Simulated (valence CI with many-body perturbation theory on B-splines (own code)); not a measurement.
**Ts XLV: E2, M1 decay**

Computed by relativistic CI+MBPT: five valence electrons over a frozen Dirac-Fock core [Xe] 4f14, radial functions for each j: 7 s, 7 p, 8 d, 6 f, 4 g, 1 h, with the one-electron correlation potential Σ1 (screened to all orders), the two-electron term Σ2, the three-electron term Σ3, Breit, model QED; selected single and double excitations, second order for the rest (own B-spline code, finite nucleus).

The last digits are not significant, and no measured levels were compared; by estimate large intervals hold to a few tenths of a per cent, small ones and those within an open d or f shell to about a per cent. The list stops below the first excitations out of the core. Only levels of the ground parity were solved; by the run's estimate the other parity begins above the list, which can be wrong where configurations are misplaced. The start configuration was taken from a lighter ion of the sequence.

Lines 1 to 50 of 83 in falling wavelength, among levels below 1171700 cm⁻¹, chosen from the decays that carry over 1 % of a level's rate. Wavelengths and rates use the calculated energies. Electric multipoles are in the length gauge, E1 and E2 with the static RPA response of the core. S is in atomic units (e²a₀⁴ for E2 and M2, e²a₀⁶ for E3), for M1 in squared Bohr magnetons. Weak lines are less certain than strong ones. Lines between different terms over intervals too small for the method are left out, as are lines whose strength nearly cancels. The highest levels of a list are the least certain.

Levels are named by their leading jj configuration (3d3/2^4 stands for four electrons in 3d with j = 3/2), which in mixed levels can hold well under half, so a name can repeat and another be missing. Letters in brackets count levels of one name in rising energy.

```csv
λ vac (nm),Upper,Lower,Type,A (s⁻¹),S (a.u.)
1208,(5d3/2^3 5d5/2^2) J=11/2,(5d3/2^3 5d5/2^2) J=7/2 [a],E2,5.23e-07,1.44e-03
470.8,(5d3/2^3 5d5/2^2) J=9/2,(5d3/2^3 5d5/2^2) J=7/2 [a],M1,7.48e+01,2.89e+00
254.1,(5d3/2^3 5d5/2^2) J=1/2,(5d3/2^3 5d5/2^2) J=3/2 [a],M1,9.74e+02,1.19e+00
158.1,(5d3/2^3 5d5/2^2) J=5/2 [b],(5d3/2^3 5d5/2^2) J=5/2 [a],M1,1.31e+03,1.15e+00
111.1,(5d3/2^3 5d5/2^2) J=3/2 [b],(5d3/2^3 5d5/2^2) J=3/2 [a],M1,1.02e+03,2.08e-01
30.73,(5d3/2^2 5d5/2^3) J=1/2 [a],(5d3/2^3 5d5/2^2) J=3/2 [b],M1,1.62e+05,3.49e-01
30.09,(5d3/2^2 5d5/2^3) J=3/2 [a],(5d3/2^3 5d5/2^2) J=3/2 [b],M1,8.32e+04,3.36e-01
29.93,(5d3/2^2 5d5/2^3) J=5/2 [b],(5d3/2^3 5d5/2^2) J=3/2 [b],M1,7.76e+04,4.63e-01
27.73,(5d3/2^2 5d5/2^3) J=5/2 [c],(5d3/2^3 5d5/2^2) J=3/2 [b],M1,4.26e+05,2.02e+00
27.19,(5d3/2^2 5d5/2^3) J=9/2 [a],(5d3/2^3 5d5/2^2) J=7/2 [b],M1,1.61e+05,1.20e+00
27.01,(5d3/2^2 5d5/2^3) J=7/2 [a],(5d3/2^3 5d5/2^2) J=5/2 [b],M1,2.79e+05,1.63e+00
26.99,(5d3/2^2 5d5/2^3) J=5/2 [a],(5d3/2^3 5d5/2^2) J=3/2 [a],M1,9.04e+04,3.96e-01
26.65,(5d3/2^2 5d5/2^3) J=5/2 [a],(5d3/2^3 5d5/2^2) J=7/2 [a],M1,1.72e+05,7.24e-01
26.59,(5d3/2^2 5d5/2^3) J=1/2 [a],(5d3/2^3 5d5/2^2) J=1/2,M1,5.14e+05,7.16e-01
26.44,(5d3/2^2 5d5/2^3) J=1/2 [b],(5d3/2^3 5d5/2^2) J=3/2 [b],M1,6.52e+04,8.94e-02
26.38,(5d3/2^3 5d5/2^2) J=5/2 [a],(5d3/2^4 5d5/2) J=5/2,M1,1.58e+06,6.44e+00
26.29,(5d3/2^2 5d5/2^3) J=7/2 [a],(5d3/2^3 5d5/2^2) J=9/2,M1,3.80e+05,2.04e+00
26.11,(5d3/2^2 5d5/2^3) J=3/2 [a],(5d3/2^3 5d5/2^2) J=1/2,M1,1.49e+05,3.93e-01
25.93,(5d3/2^2 5d5/2^3) J=11/2,(5d3/2^3 5d5/2^2) J=9/2,M1,1.68e+05,1.30e+00
25.88,(5d3/2^2 5d5/2^3) J=5/2 [b],(5d3/2^3 5d5/2^2) J=7/2 [b],M1,1.70e+05,6.55e-01
25.70,(5d3/2^2 5d5/2^3) J=9/2 [a],(5d3/2^3 5d5/2^2) J=9/2,M1,1.61e+04,1.02e-01
25.27,(5d3/2^2 5d5/2^3) J=3/2 [a],(5d3/2^3 5d5/2^2) J=5/2 [b],M1,4.58e+05,1.10e+00
25.16,(5d3/2^2 5d5/2^3) J=5/2 [b],(5d3/2^3 5d5/2^2) J=5/2 [b],M1,5.46e+05,1.93e+00
25.08,(5d3/2^2 5d5/2^3) J=11/2,(5d3/2^3 5d5/2^2) J=11/2,M1,9.76e+05,6.85e+00
24.90,(5d3/2^2 5d5/2^3) J=7/2 [a],(5d3/2^3 5d5/2^2) J=7/2 [a],M1,6.18e+05,2.83e+00
24.87,(5d3/2^2 5d5/2^3) J=9/2 [a],(5d3/2^3 5d5/2^2) J=11/2,M1,3.75e+05,2.14e+00
24.71,(5d3/2^2 5d5/2^3) J=9/2 [b],(5d3/2^3 5d5/2^2) J=7/2 [b],M1,1.59e+05,8.87e-01
24.57,(5d3/2^2 5d5/2^3) J=5/2 [a],(5d3/2^3 5d5/2^2) J=5/2 [a],M1,2.62e+06,8.65e+00
24.40,(5d3/2^2 5d5/2^3) J=7/2 [b],(5d3/2^3 5d5/2^2) J=7/2 [b],M1,1.86e+05,8.01e-01
24.37,(5d3/2^2 5d5/2^3) J=9/2 [a],(5d3/2^3 5d5/2^2) J=7/2 [a],M1,5.89e+05,3.16e+00
24.33,(5d3/2^3 5d5/2^2) J=7/2 [a],(5d3/2^4 5d5/2) J=5/2,M1,7.00e+05,2.99e+00
24.31,(5d3/2^2 5d5/2^3) J=3/2 [b],(5d3/2^3 5d5/2^2) J=1/2,M1,8.32e+04,1.77e-01
24.22,(5d3/2^2 5d5/2^3) J=5/2 [c],(5d3/2^3 5d5/2^2) J=7/2 [b],M1,5.47e+05,1.73e+00
24.07,(5d3/2^2 5d5/2^3) J=1/2 [a],(5d3/2^3 5d5/2^2) J=3/2 [a],M1,1.47e+06,1.52e+00
24.06,(5d3/2^3 5d5/2^2) J=3/2 [a],(5d3/2^4 5d5/2) J=5/2,M1,1.41e+06,2.91e+00
24.01,(5d3/2^2 5d5/2^3) J=13/2,(5d3/2^3 5d5/2^2) J=11/2,M1,2.24e+05,1.61e+00
23.76,(5d3/2^2 5d5/2^3) J=7/2 [b],(5d3/2^3 5d5/2^2) J=5/2 [b],M1,2.80e+04,1.11e-01
23.68,(5d3/2^2 5d5/2^3) J=3/2 [a],(5d3/2^3 5d5/2^2) J=3/2 [a],M1,1.30e+06,2.57e+00
23.59,(5d3/2^2 5d5/2^3) J=5/2 [c],(5d3/2^3 5d5/2^2) J=5/2 [b],M1,5.72e+04,1.67e-01
23.58,(5d3/2^2 5d5/2^3) J=3/2 [b],(5d3/2^3 5d5/2^2) J=5/2 [b],M1,4.40e+05,8.55e-01
23.58,(5d3/2^2 5d5/2^3) J=5/2 [b],(5d3/2^3 5d5/2^2) J=3/2 [a],M1,2.20e+05,6.42e-01
23.47,(5d3/2^2 5d5/2^3) J=9/2 [b],(5d3/2^3 5d5/2^2) J=9/2,M1,9.53e+05,4.57e+00
23.32,(5d3/2^2 5d5/2^3) J=5/2 [b],(5d3/2^3 5d5/2^2) J=7/2 [a],M1,5.20e+05,1.47e+00
23.32,(5d3/2^2 5d5/2^3) J=1/2 [b],(5d3/2^3 5d5/2^2) J=1/2,M1,6.64e+05,6.24e-01
23.20,(5d3/2^2 5d5/2^3) J=7/2 [b],(5d3/2^3 5d5/2^2) J=9/2,M1,3.03e+05,1.12e+00
23.14,(5d3/2^3 5d5/2^2) J=9/2,(5d3/2^4 5d5/2) J=5/2,E2,2.95e+03,1.75e-02
23.07,(5d3/2^2 5d5/2^3) J=7/2 [a],(5d3/2^3 5d5/2^2) J=5/2 [a],M1,4.21e+05,1.53e+00
23.03,(5d3/2^2 5d5/2^3) J=7/2 [c],(5d3/2^3 5d5/2^2) J=7/2 [b],M1,3.63e+05,1.32e+00
22.78,(5d3/2^2 5d5/2^3) J=9/2 [b],(5d3/2^3 5d5/2^2) J=11/2,M1,3.06e+05,1.34e+00
22.66,(5d3/2^2 5d5/2^3) J=3/2 [c],(5d3/2^3 5d5/2^2) J=3/2 [b],M1,2.40e+05,4.13e-01
```

Run time: the run behind this took 4.5 min of wall time on one thread of Arm Neoverse V2. The host was shared with other jobs.
